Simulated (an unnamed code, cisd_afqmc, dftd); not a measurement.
System: C2HCl3, charge 0, singlet. C2HCl3 (SMILES ClC=C(Cl)Cl).
B3LYP-D3(BJ)/def2-TZVP minimum from the unnamed code:
```xyz
6

Cl     2.1954     0.6379    -0.0373
C      0.9591    -0.5537    -0.0412
C     -0.3405    -0.2776     0.0005
Cl    -0.9907     1.3093     0.0645
Cl    -1.4998    -1.5612    -0.0081
H      1.3064    -1.5742    -0.0806
```
Charge 0, spin multiplicity 1.

Wanted: enthalpy of formation at 298 K (by atomisation, with harmonic B3LYP-D3(BJ) thermal terms and the atoms' measured values of the G2/97 table; no spin-orbit terms), in kcal/mol. UHF or UKS for unpaired electrons; spin-orbit terms are left out. Correlated methods leave the cores frozen. Rows without X2C or -DK are non-relativistic. AFQMC is phaseless with a CISD trial state; ± is one standard error, without the phaseless bias. Outlying blocks are dropped, and bars are widened where a walk drifts. Over all cases where full CI ran beside it in this data, AFQMC minus full CI had a median of +0.1 mEh and passed +0.4 mEh in a tenth of the cases. CBS(X,Y): correlation extrapolated as X^-3, Hartree-Fock from the larger set (Q,5: extrapolated as (X+1)exp(-9√X)). A bracket is a step between two methods taken in the basis named. The functionals are non-relativistic, so their misses hold any scalar relativity. Double hybrids freeze cores in their MP2 part. '+ core + X2C': CCSD(T) terms for core correlation (cc-pwCVTZ, 1s frozen past Ne) and scalar relativity (cc-pVTZ-DK). For partners of very few electrons the exact lower level stands in for a higher one. The restricted determinant of C2HCl3 (ClC=C(Cl)Cl, singlet) is unstable towards broken spin symmetry in at least one set run.

Measured: -2.2 kcal/mol, -9.0 kJ/mol (CRC Handbook, as tabulated in the package chemicals); atomic spin-orbit terms, which the calculations lack, would raise the computed values.

| level | program | enthalpy of formation at 298 K (kcal/mol) | error against that value |
|---|---|---|---|
| PBE-D4/def2-TZVPD | unnamed code + dftd4 | -34.8 | -32.6 |
| r2SCAN-D4/def2-TZVPD | unnamed code + dftd4 | -11.8 | -9.6 |
| B3LYP-D3(BJ)/def2-TZVPD | unnamed code + dftd3 | -0.4 | 1.8 |
| CAM-B3LYP-D4/def2-TZVPD | unnamed code + dftd4 | 1.0 | 3.2 |
| CAM-B3LYP/def2-TZVPD | unnamed code | 5.1 | 7.3 |
| B2GP-PLYP-D4/def2-TZVPD | unnamed code + dftd4 | 3.2 | 5.4 |
| CCSD/cc-pV(T+d)Z | unnamed code | 31.2 | 33.4 |
| CCSD/cc-pV(Q+d)Z | unnamed code | 20.8 | 23.0 |
| CCSD(T)/CBS(cc-pV(T+d)Z,cc-pV(Q+d)Z) | unnamed code | -3.5 | -1.3 |
| CCSD(T)/CBS(cc-pV(T+d)Z,cc-pV(Q+d)Z) + core + X2C | unnamed code | -5.5 | -3.3 |
| CCSD(T)/CBS(cc-pV(Q+d)Z,cc-pV(5+d)Z) | unnamed code | -4.3 | -2.1 |
| CCSDT(Q)/cc-pV(D+d)Z | unnamed code | 43.3 | 45.5 |
| AFQMC/CISD/cc-pV(T+d)Z | cisd_afqmc | 14.6 ± 0.4 | 16.8 |
| CCSD(T)/CBS(cc-pV(Q+d)Z,cc-pV(5+d)Z) + [AFQMC/CISD - CCSD(T)]/cc-pV(T+d)Z + core + X2C | unnamed code + cisd_afqmc | -7.3 ± 0.4 | -5.1 |
| CCSD(T)/CBS(cc-pV(Q+d)Z,cc-pV(5+d)Z) + [CCSDT(Q) - CCSD(T)]/cc-pV(D+d)Z + core + X2C | unnamed code | -6.9 | -4.7 |

The highest level lies far from the tabulated value, which was not checked at its source: the omitted atomic spin-orbit terms account for part of the gap; other missing terms or a fault of the table are possible.
